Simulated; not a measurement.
The numbers below are computed, except where a source is named.
Problem. Coulomb parameter of the 5f shell of the einsteinium ion Es2+ in the model configuration [Rn] 5f10 7s1, as a second difference U = [E(n + 0.25) + E(n - 0.25) - 2 E(n)] / (0.25)^2 with all orbitals relaxed. "Bare": the charge of the atom changes with n. "Screened": the 7s shell takes up the change at fixed total charge, which measures U(5f,5f) + U(7s,7s) - 2 U(5f,7s). Level of theory: scalar-relativistic Kohn-Sham, PBE, spin-unpolarised, spherical densities, point nucleus (a radial shooting solver on a logarithmic mesh with Libxc functionals). Estimate both.

Solution. U(bare) = 14.745 eV, U(screened by 7s) = 4.545 eV, against the Slater integral F0(5f,5f) = 22.627 eV with frozen orbitals.

Time and hardware: 5 timed runs behind this took 0.22 s of wall time each, on one thread (processor not recorded).
